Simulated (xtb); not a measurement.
H2O2Zn (SMILES [OH][Zn][OH]), singlet, at a GFN2-xTB geometry (such geometries of metal compounds can be far from the true shape); GFN2-xTB in xtb 6.7.1.

This input is right and runs as meant.

The xtb input:
```
$ xtb mol.xyz --gfn 2 --chrg 0 --uhf 0 --json

# file mol.xyz
5

Zn    -0.00043581     0.16948187     0.03107190
O      1.25323209    -0.15772531    -1.08183775
H      1.82660149     0.51561231    -1.44172741
O     -1.25144443    -0.53747576     0.95438330
H     -1.82782845    -0.03845981     1.52920600
```

It converges to -9.68372 Eh.

Edit:
```diff
-$ xtb mol.xyz --gfn 2 --chrg 0 --uhf 0 --json
+$ xtb mol.xyz --gfn 3 --chrg 0 --uhf 0 --json
```

What happens when this is run?

--gfn 3 names no method. The program accepts it and gives the same energy as the correct input, -9.68372 Eh, so here the slip does no harm.

Edit:
```diff
 5
-
```

Predict the outcome of the edited job.

The XYZ file lacks its comment line. The program stops before any SCF cycle: `-1- Error: Atom number missmatch in xyz file`.

Edit:
```diff
-H      1.82660149     0.51561231    -1.44172741
+H     1,82660149    0.51561231   -1.44172741
```

What happens when this is run?

A coordinate of atom 3 has a decimal comma. The run ends without an error, but with the wrong result: -9.63677 Eh against -9.68372 Eh for the correct input (29.46 kcal/mol). Signs: gradient norm 0.375 Eh/bohr in place of 0.000 Eh/bohr.

Edit:
```diff
-$ xtb mol.xyz --gfn 2 --chrg 0 --uhf 0 --json
+$ xtb mol.xyz --gfn 2 --chrg 0 --uhf 1 --json
```

What happens when this is run?

--uhf was given the multiplicity, not the number of unpaired electrons. The program accepts it and gives the same energy as the correct input, -9.68372 Eh, so here the slip does no harm.
